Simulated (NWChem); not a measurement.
```
                      SMILES       formula  geometry optimised at
-  -------------------------  ------------  ---------------------
A             O=C(O)C(F)(F)F       C2HF3O2          PBE0/def2-SVP
B             FC(F)(F)[SiH3]       CH3F3Si          PBE0/def2-SVP
C  [O]=[W]([F])([F])([F])[F]          WOF4          PBE0/def2-SVP
D                     [Si]=S  SiS, singlet  PBE0-D3(BJ)/def2-TZVP
```

Problem. Rank by dipole moment, lowest first, as NWChem gives it at r2SCAN/def2-SVP; def2 core potentials past Kr. Flexible species stand in one conformer each, which need not be the lowest.

Solution. C (0.55 D), D (1.39 D), B (1.84 D), A (2.20 D)
